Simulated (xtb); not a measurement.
Input for xtb:
```
$ xtb mol.xyz --gfn 1 --chrg -1 --uhf 0 --json

# file mol.xyz
11

B     -0.91062503     1.13149532     0.29076823
N     -1.37695949    -0.12573446     0.01619112
B     -0.69719392    -1.27831028    -0.27186253
N      0.73883889    -1.11549616    -0.28144257
B      1.35780215     0.12398515    -0.01596586
N      0.53097538     1.23144686     0.26651132
H     -1.57325668     2.06827039     0.52850262
H     -1.18458869    -2.32009784    -0.49607420
H      1.29505236    -1.93143915    -0.48782490
H      2.52800212     0.23083975    -0.02972578
H      0.93489140     2.13506227     0.46160388
```

Give the HOMO-LUMO gap at the level xtb with GFN1-xTB.

3.61 eV

What is the computed partial charges in atom order (GFN1-xTB)?

B1 0.28, N2 -0.66, B3 0.28, N4 -0.44, B5 0.28, N6 -0.44, H7 -0.19, H8 -0.19, H9 0.13, H10 -0.18, H11 0.13

What is the computed total energy (GFN1-xTB)?

-16.8077 Eh
